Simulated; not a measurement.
Series: 14-atom H-ended GeSn nanodots. Gas-phase values, no solvent. Each species was relaxed from one start; no search for lower structures was made at this level. In the def2 sets, heavy atoms carry core potentials. All members: neutral, multiplicity 1. Level: PBE-D3(BJ)/def2-SVP.  The sites of the replaced atoms aren't shown; other arrangements give other values. The removal energy is E(N − 1 electrons) − E(N electrons) at the parent's geometry; ε(HOMO) is measured against the vacuum level.

```tsv
species	−ε(HOMO) (eV)	vertical ionisation energy (Delta-SCF) (eV)
Ge6Sn8H20 nanodot, form with Sn on one chosen set of sites	5.94	withheld
Ge11Sn3H20 nanodot, form with Sn on one chosen set of sites	6.01	7.56
Ge10Sn4H20 nanodot, form with Sn on one chosen set of sites	6.02	7.56
Ge12Sn2H20 nanodot, form with Sn on one chosen set of sites	6.04	7.61
Ge13Sn1H20 nanodot, form with Sn on one chosen set of sites	6.06	7.64
Ge14H20 nanodot	6.09	7.68
```

### Question
Fit vertical ionisation energy (Delta-SCF) = a + b·x to the 5 complete rows by least squares, with x = −ε(HOMO) in eV. Give a, b and the rms residual, and predict the withheld value.

### Answer
Means of the 5 rows: x̄ = 6.044, ȳ = 7.61 eV. Σ(x − x̄)² = 0.00412 and Σ(x − x̄)(y − ȳ) = 0.0066, so b = 1.602 and a = ȳ − b·x̄ = -2.072 eV. The rms residual is 0.007 eV. At x = 5.94 the line gives 7.44 eV, outside the range of the fitted rows. The run for Ge6Sn8H20 nanodot, form with Sn on one chosen set of sites gave 7.44 eV, so the line is off by 0.00 eV, within twice the rms residual.

Codes: unnamed code.
